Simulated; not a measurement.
Kinetic energies: the exact non-interacting value of the Kohn-Sham orbitals and orbital-free approximations, as 100 (|E| - |E exact|)/|E exact|, negative where the magnitude is too small. Species: Rb4+ [Ar] 3d10 4s2 4p3; Hg [Hg]. Method: non-relativistic Kohn-Sham, LDA (Slater exchange, Perdew-Wang correlation), spin-polarised, spherical densities, point nucleus; computed with a radial shooting solver on a logarithmic mesh with Libxc functionals. Every spin shell is full or empty, so the densities are truly spherical. Functionals are evaluated on that one density, not self-consistently.

functional,Rb4+,Hg
exact (hartree),2929.53,18398.1
Thomas-Fermi,-5.83,-4.62
von Weizsacker,-54.01,-64.62
TF + vW,+40.16,+30.76
TF + vW/9,-0.72,-0.69
TF + vW/5,+3.36,+2.45
LC94,+0.03,+0.01
APBEK,+0.11,+0.04
Perdew 92,-0.71,-0.68
Thakkar,-0.49,-0.79
Pearson,-1.06,-0.84
PG1,+17.06,+12.38
DePristo-Kress,-0.09,-0.21
Ernzerhof,-0.38,-0.48

Of two timed runs behind this, the shorter needed 0.25 s of wall time and the longer 0.43 s, on one thread (processor not recorded).
